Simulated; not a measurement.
**Nudged elastic band run: CH₅AlF₂**

Input file:

```yaml
crystal:
  periodic: [false, false, false]
  atoms:
    - { symbol: Al, position_ang: [0.017242, -0.071034, 0.416383] }
    - { symbol: C, position_ang: [0.030227, 0.337801, 2.299079] }
    - { symbol: H, position_ang: [-0.908527, 0.037484, 2.792346] }
    - { symbol: H, position_ang: [0.865837, -0.158956, 2.819152] }
    - { symbol: H, position_ang: [0.150404, 1.421316, 2.46998] }
    - { symbol: F, position_ang: [1.431809, -0.228492, -0.446796] }
    - { symbol: F, position_ang: [-1.384067, -0.021329, -0.48746] }
    - { symbol: H, position_ang: [-0.660498, -2.168261, 0.345125] }
    - { symbol: H, position_ang: [0.029374, -2.292227, 0.647891] }
basis:
  gaussian: { orbitals: def2-SVP }
hamiltonian:
  xc: r2scan
neb:
  order_check: false
  images: 5
  f_tol: 0.03
  max_iterations: 60
  final_atoms:
    - { symbol: Al, position_ang: [-0.10521443, -0.60126569, -0.16372306] }
    - { symbol: C, position_ang: [-0.00229499, -0.17228598, 2.37966165] }
    - { symbol: H, position_ang: [-0.92795007, 0.39736813, 2.51787462] }
    - { symbol: H, position_ang: [0.53823849, -0.28819846, 3.32817843] }
    - { symbol: H, position_ang: [0.67893017, 0.37155348, 1.70223039] }
    - { symbol: F, position_ang: [1.21295243, 0.35964371, -0.51994133] }
    - { symbol: F, position_ang: [-1.59287816, 0.14387189, -0.16501238] }
    - { symbol: H, position_ang: [0.01234617, -2.15956513, -0.26166062] }
    - { symbol: H, position_ang: [-0.24232863, -1.19481994, 2.0380923] }
  initial_path:
    images:
      - { positions_ang: [[0.017242, -0.071034, 0.416383], [0.030227, 0.337801, 2.299079], [-0.908527, 0.037484, 2.792346], [0.865837, -0.158956, 2.819152], [0.150404, 1.421316, 2.46998], [1.431809, -0.228492, -0.446796], [-1.384067, -0.021329, -0.48746], [-0.660498, -2.168261, 0.345125], [0.029374, -2.292227, 0.647891]] }
      - { positions_ang: [[0.0104944, -0.07311796, 0.27096986], [0.02316028, 0.24823933, 2.29788215], [-0.93617698, -0.0438272, 2.75801568], [0.83451712, -0.3141519, 2.78164514], [0.18441681, 1.31703788, 2.5132362], [1.43988441, -0.20056095, -0.58782136], [-1.41297744, -0.05305903, -0.61045658], [-0.5251471, -2.03997896, 0.45575314], [-0.0463705, -1.98427921, 0.97647578]] }
      - { positions_ang: [[0.0037468, -0.07520192, 0.12555672], [0.01609355, 0.15867766, 2.29668529], [-0.96382695, -0.1251384, 2.72368536], [0.80319723, -0.46934779, 2.74413828], [0.21842962, 1.21275975, 2.5564924], [1.44795983, -0.17262991, -0.72884671], [-1.44188789, -0.08478906, -0.73345317], [-0.38979619, -1.91169692, 0.56638128], [-0.12211501, -1.67633142, 1.30506056]] }
      - { positions_ang: [[-0.0030008, -0.07728588, -0.01985643], [0.00902683, 0.06911599, 2.29548844], [-0.99147693, -0.2064496, 2.68935503], [0.77187735, -0.62454369, 2.70663142], [0.25244244, 1.10848163, 2.59974861], [1.45603524, -0.14469886, -0.86987207], [-1.47079833, -0.11651908, -0.85644975], [-0.25444529, -1.78341488, 0.67700942], [-0.19785951, -1.36838362, 1.63364534]] }
      - { positions_ang: [[-0.03707201, -0.25194582, -0.06781197], [0.00525289, -0.01135134, 2.32354617], [-0.97030131, -0.00517702, 2.63219489], [0.69399773, -0.51242861, 2.91381376], [0.39460502, 0.86283891, 2.30057587], [1.37500764, 0.02341533, -0.75322849], [-1.51149161, -0.02972209, -0.62597063], [-0.1655148, -1.9087983, 0.36411941], [-0.21268255, -1.31052906, 1.76846099]] }
      - { positions_ang: [[-0.07114322, -0.42660575, -0.11576752], [0.00147895, -0.09181866, 2.35160391], [-0.94912569, 0.19609555, 2.57503476], [0.61611811, -0.40031354, 3.12099609], [0.5367676, 0.6171962, 2.00140313], [1.29398003, 0.19152952, -0.63658491], [-1.55218488, 0.0570749, -0.39549151], [-0.07658431, -2.03418171, 0.05122939], [-0.22750559, -1.2526745, 1.90327664]] }
      - { positions_ang: [[-0.10521443, -0.60126569, -0.16372306], [-0.00229499, -0.17228598, 2.37966165], [-0.92795007, 0.39736813, 2.51787462], [0.53823849, -0.28819846, 3.32817843], [0.67893017, 0.37155348, 1.70223039], [1.21295243, 0.35964371, -0.51994133], [-1.59287816, 0.14387189, -0.16501238], [0.01234617, -2.15956513, -0.26166062], [-0.24232863, -1.19481994, 2.0380923]] }
```

Command:

```bash
$ dft run input.yaml --threads 2 --pin off --max-ram 3072MiB --backend cpu --events-out ev --progress --plain --runs-dir out
```

Output, in part (warnings, iteration lines, the closing report on the highest movable image, with atoms numbered from 0):

```
NEB end point (image 0): max|allowed force component| = 2.064e-2 eV/Å (the criterion of neb.relax_end_points is 1.000e-2)
NEB end point (image 6): max|allowed force component| = 9.871e-3 eV/Å (the criterion of neb.relax_end_points is 1.000e-2)
NEB iter   1: max|band force component| = 8.315e0 eV/Å  barrier→ = 3.3459 eV  barrier← = 3.6192 eV  Δτ_max = 0.2000 Å  (183 SCF iters)
NEB iter   2: max|band force component| = 2.698e0 eV/Å  barrier→ = 1.3930 eV  barrier← = 1.6663 eV  Δτ_max = 0.2000 Å  (156 SCF iters)
NEB iter   3: max|band force component| = 1.988e0 eV/Å  barrier→ = 1.2220 eV  barrier← = 1.4953 eV  Δτ_max = 0.2000 Å  (156 SCF iters)
NEB iter   4: max|band force component| = 7.452e-1 eV/Å  barrier→ = 1.2692 eV  barrier← = 1.5425 eV  Δτ_max = 0.1203 Å  (150 SCF iters)
NEB iter   5: max|band force component| = 6.291e-1 eV/Å  barrier→ = 1.2717 eV  barrier← = 1.5451 eV  CI = image 3  Δτ_max = 0.1605 Å  (139 SCF iters)
NEB iter   6: max|band force component| = 5.279e-1 eV/Å  barrier→ = 1.3156 eV  barrier← = 1.5889 eV  CI = image 3  Δτ_max = 0.0606 Å  (136 SCF iters)
NEB iter   7: max|band force component| = 1.365e-1 eV/Å  barrier→ = 1.3073 eV  barrier← = 1.5806 eV  CI = image 3  Δτ_max = 0.0175 Å  (142 SCF iters)
NEB iter   8: max|band force component| = 4.013e-2 eV/Å  barrier→ = 1.3045 eV  barrier← = 1.5778 eV  CI = image 3  Δτ_max = 0.0091 Å  (142 SCF iters)
NEB iter   9: max|band force component| = 3.057e-2 eV/Å  barrier→ = 1.3042 eV  barrier← = 1.5775 eV  CI = image 3  Δτ_max = 0.0153 Å  (141 SCF iters)
NEB iter  10: max|band force component| = 2.051e-2 eV/Å  barrier→ = 1.3041 eV  barrier← = 1.5774 eV  CI = image 3  Δτ_max = 0.0000 Å  (269 SCF iters)
Total energy: -13140.68557325 eV, -482.9112877402 hartree
Atom 0 at    -0.068848    -0.344182     0.152391 Å, force    -0.013909     0.004824    -0.010462 eV/Å
Atom 1 at    -0.046960    -0.068914     2.196109 Å, force     0.015371     0.009146    -0.018733 eV/Å
Atom 2 at    -1.052848     0.081070     2.614622 Å, force    -0.003577     0.000612     0.003698 eV/Å
Atom 3 at     0.599233    -0.545255     2.949485 Å, force    -0.003254    -0.002936     0.006762 eV/Å
Atom 4 at     0.417813     0.926376     2.023469 Å, force    -0.003992    -0.008065     0.013142 eV/Å
Atom 5 at     1.367574     0.074079    -0.565726 Å, force     0.007056    -0.001411     0.000536 eV/Å
Atom 6 at    -1.511085     0.134982    -0.513779 Å, force    -0.002879    -0.002283    -0.001747 eV/Å
Atom 7 at    -0.077761    -2.028656     0.570716 Å, force    -0.001144    -0.013406    -0.010577 eV/Å
Atom 8 at    -0.055317    -1.373199     1.428413 Å, force     0.006327     0.013520     0.017381 eV/Å
Dipole moment:     0.022745    -0.132283     0.601636 e Å
```

The forces met the threshold. A vibrational analysis at the climbing image gives one clearly imaginary mode, 1309i cm⁻¹: a first-order saddle point. The orbitals stay closed-shell, which can raise the energy where a bond breaks towards radicals; this wasn't checked here.

Final band (atoms are numbered from 1 in the order of the input):

| image | path coordinate (Å) | energy (kcal/mol) | Al1–C2 (Å) | H8–H9 (Å) | Al1–H8 (Å) |
| --- | --- | --- | --- | --- | --- |
| 0 | 0.00 | 0.0 | 1.93 | 0.76 | 2.21 |
| 1 | 0.70 | 0.8 | 1.93 | 0.76 | 2.22 |
| 2 | 1.39 | 7.5 | 1.93 | 0.78 | 2.08 |
| 3 | 2.09 | 30.1 | 2.06 | 1.08 | 1.74 |
| 4 | 2.71 | 3.2 | 2.37 | 1.69 | 1.59 |
| 5 | 3.32 | -5.6 | 2.57 | 2.25 | 1.57 |
| 6 | 3.94 | -6.3 | 2.58 | 2.51 | 1.57 |

The run took 2.1 min on 2 threads of Arm Neoverse V1, on a shared host, peak memory 0.14 GiB.
